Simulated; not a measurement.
Input:

Input:
```yaml
crystal:
  periodic: [false, false, false]
  atoms:
    - {symbol: W, position_ang: [-0.00000000, -0.00000000, -0.02294293]}
    - {symbol: H, position_ang: [0.00000000, 0.00000000, 1.69777656]}
basis:
  gaussian:
    orbitals: def2-TZVPD
hamiltonian:
  xc: {name: PBE0}
total_charge: -1
magnetization: {spin_polarized: true, initial_magnetization: 4}
```

Question: Predict the final energy.

Answer: -67.55097 Eh (PBE0/def2-TZVPD). The basis has 52 functions.

This state (charge -1, quintet) is run at the relaxed geometry of the species with charge 0 and multiplicity 6.

The determinant is spin-contaminated: <S^2> is 6.32 against 6.00 for a pure state.
